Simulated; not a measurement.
All-electron atom: Ra LXXIV in [Ne] 3s2 3p3 (the NIST ground configuration).

All-electron calculation, scalar-relativistic Kohn-Sham, PBEsol, spin-polarised, spherical densities, finite nucleus; open shells are filled with parallel spins first (spin-orbit coupling, left out, can overturn this in heavy ions); Fermi nuclear charge, rms radius 5.7211 fm. Program: a radial shooting solver on a logarithmic mesh with Libxc functionals.

Energy parts (eV):
total: -494636.60
kinetic: 594856.34
electron-nucleus: -1124571.32
Hartree: 40429.36
exchange-correlation: -5350.99

Orbitals (lengths in bohr, moments of r in powers of bohr):
orbital  occ.  eigenvalue (eV)      <r>
1s up       1        -110687.0  0.01456
1s down     1        -110672.1  0.01456
2s up       1        -25471.95  0.06063
2s down     1        -25460.81  0.06061
2p up       3        -22505.22  0.05567
2p down     3        -22490.10  0.05566
3s up       1        -10239.06   0.1474
3s down     1        -10193.44   0.1475
3p up       3        -9379.771   0.1475
3p down     0        -9334.504   0.1476

The highest occupied level is 3p up at -9379.8 eV. For comparison, the ionisation energy in NIST's Atomic Spectra Database is 9200 eV (theoretical). In exact Kohn-Sham theory the highest level is minus the ionisation energy, but local and semilocal functionals leave it too shallow, through self-interaction and a potential that decays too fast; potentials with the right tail come closer. The spin density at the nucleus is -280.8 e/bohr^3 (1s -406.5, 2s 17.4, 3s 108.3).

The calculation behind this needed 0.11 s of wall time on one thread (processor not recorded).
